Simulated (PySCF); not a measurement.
## Broadened absorption spectrum of C6H7N

Species: C6H7N.
Z-matrix (Å and degrees, GFN2-xTB geometry), rows numbered from 1:
```
C 
C   1  1.4958
C   2  1.3901  1  121.58
C   3  1.3847  2  119.47  1   178.98
C   4  1.3865  3  118.27  2     0.01
N   5  1.3217  4  123.03  3    -0.03
C   6  1.3201  5  118.26  4     0.06
H   1  1.0873  2  110.89  3   150.70
H   1  1.0877  2  110.83  3    29.35
H   1  1.0905  2  109.83  3   -89.99
H   3  1.0815  2  119.99  1    -1.05
H   4  1.0794  3  120.97  2   179.92
H   5  1.0822  4  121.40  3   179.88
H   7  1.0833  2  120.59  1     1.01
```

Computed with PySCF, TDDFT CAM-B3LYP/def2-SVPD, vertical, gas phase, core orbitals frozen in the response.

Each state is given a Gaussian of 0.25 eV full width at half maximum, with ε(max) = 2.175×10⁸ f / Δν̃ (Δν̃ the width in cm⁻¹). The cross-section is σ = 3.8235×10⁻²¹ ε cm², given in Mb (10⁻¹⁸ cm²). The width is an assumption, not a result. The curve ends short of the highest state used, and states not computed would add to its high-energy end.

(E (eV), σ (Mb)): (4.65, 0.00), (4.69, 0.01), (4.73, 0.04), (4.77, 0.10), (4.81, 0.24), (4.85, 0.48), (4.89, 0.83), (4.93, 1.26), (4.97, 1.64), (5.01, 1.87), (5.05, 1.84), (5.09, 1.58), (5.13, 1.20), (5.16, 0.92), (5.20, 0.73), (5.24, 0.92), (5.28, 1.80), (5.32, 3.71), (5.36, 6.93), (5.40, 11.32), (5.44, 16.09), (5.48, 19.85), (5.52, 21.25), (5.56, 19.74), (5.60, 15.92), (5.64, 11.14), (5.68, 6.76), (5.72, 3.56), (5.76, 1.63), (5.80, 0.65), (5.84, 0.22), (5.88, 0.07), (5.92, 0.03), (5.96, 0.05), (6.00, 0.15), (6.03, 0.35), (6.07, 0.98), (6.11, 2.36), (6.15, 4.93), (6.19, 8.93), (6.23, 14.03), (6.27, 19.14), (6.31, 22.64), (6.35, 23.25), (6.39, 20.71), (6.43, 16.00), (6.47, 10.73), (6.51, 6.24), (6.55, 3.15), (6.59, 1.38), (6.63, 0.52), (6.67, 0.17), (6.71, 0.05), (6.75, 0.01), (6.79, 0.01), (6.83, 0.01)

Q: Where are the band maxima, and which computed states make them?

A: 247 nm (5.03 eV), ε about 490, made up of S1 (100%); 225 nm (5.52 eV), ε about 5600, made up of S3 (100%); 196 nm (6.34 eV), ε about 6100, made up of S4 (100%) (ε in L mol⁻¹ cm⁻¹; maxima over ε = 5, shares over 10%). At its high-energy end, 6.83 eV, the curve is still rising (ε about 3.5, from S5 and S6). The states used: S1 5.03 eV (f 0.0046); S2 5.45 eV (f 0.0002); S3 5.52 eV (f 0.051); S4 6.34 eV (f 0.057); S5 7.14 eV (f 0.0019); S6 7.35 eV (f 0.505); S7 7.39 eV (f 0.079); S8 7.43 eV (f 0.427).

Q: Coming from long wavelengths, where does ε first pass 100 L mol⁻¹ cm⁻¹?

A: At about 256 nm (4.84 eV), 0.19 eV below S1.

Q: On this curve, what absorbance would a 10⁻⁴ mol/L sample give at 222 nm over a 1 cm path?

A: 222 nm is 5.585 eV, where ε is about 4600 L mol⁻¹ cm⁻¹, so A = ε c l ≈ 0.46 (Beer–Lambert, with the gas-phase spectrum and the assumed width).

Q: What would ε be at 6.34 eV, the highest of these maxima, with half the width (0.125 eV)?

A: About 12200 L mol⁻¹ cm⁻¹ against 6120, a factor of about 2.00; a lone state at its own centre would give exactly 2.

Cost: the TDDFT CAM-B3LYP/def2-SVPD run behind this (14 atoms in its input) took 25 s (wall time) on one thread (processor not recorded).
